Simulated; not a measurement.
PBE exchange is replaced step by step with exact exchange (0 % is PBE, 25 % PBE0; no dispersion term), basis def2-SVP. System: Co(GeMe3)(CO)4 (C7H9CoGeO4). The state is a singlet with charge 0. Geometry: r2SCAN-D4/def2-SVP, each spin state at its own.

Geometry of the singlet:

Cartesian coordinates in Å:
```
Co 0.374 -0.454 1.640
Ge -0.154 0.187 -0.674
C 0.240 -1.317 -1.867
C -2.054 0.648 -0.799
C 0.936 1.734 -1.181
H 0.010 -1.023 -2.904
H -0.371 -2.194 -1.610
H 1.303 -1.595 -1.811
H -2.685 -0.207 -0.516
H -2.295 1.500 -0.147
H -2.289 0.926 -1.840
H 0.734 2.591 -0.522
H 2.008 1.493 -1.133
H 0.689 2.023 -2.216
C 0.753 -0.917 3.313
O 0.997 -1.217 4.393
C 1.987 -0.650 0.938
O 3.040 -0.778 0.487
C -0.835 -1.698 1.289
O -1.621 -2.511 1.066
C -0.198 1.193 1.945
O -0.568 2.266 2.149
```

The restricted singlet is unstable towards broken spin symmetry in Hartree–Fock (as tested in another run); at PBE with 5 % exact exchange/def2-SVP, PBE with 10 % exact exchange/def2-SVP, PBE with 15 % exact exchange/def2-SVP, PBE with 35 % exact exchange/def2-SVP and others this wasn't settled. At PBE with 50 % exact exchange/def2-SVP the charge 0 triplet is spin-contaminated (final ⟨S²⟩ up to 2.13, 2.00 for a pure state).

| exact exchange (%) | HOMO (eV) | LUMO (eV) | gap (eV) | triplet − singlet (kJ/mol) |
| --- | --- | --- | --- | --- |
| 5 | -6.29 | -1.72 | 4.57 | 224.4 |
| 10 | -6.54 | -1.50 | 5.04 | 216.1 |
| 15 | -6.79 | -1.28 | 5.52 | 206.4 |
| 50 | -8.42 | -0.06 | 8.36 | 106.4 |

Fit a straight line to the column «triplet − singlet (kJ/mol)» against the share of exact exchange and predict its value at 35 %.

With x = exact exchange (%) and y = triplet − singlet (kJ/mol): mean x = 20, mean y = 188.3; Σ(x − x̄)(y − ȳ) = -3367, Σ(x − x̄)² = 1250; slope b = -2.694, intercept a = ȳ − b·x̄ = 242.2. The residuals of the fitted rows reach 4.6. At x = 35 the line gives 242.2 + (-2.694 × 35) = 147.9; the run gave 155.5, 7.6 more than the line.

Time and hardware: 10 timed runs behind this (inputs of 22 atoms) took 2.3 to 4.2 s of wall time each (median 3 s), on one NVIDIA H100 GPU, with 2 threads of AMD EPYC 7R13. Launch command: `dft run in.yaml --threads 2 --pin off --events-out ev --progress --plain --max-ram 22528MiB --backend cuda --devices 0, --max-vram 18GiB`. The hosts and some GPUs were shared with other jobs. The program was a development build.
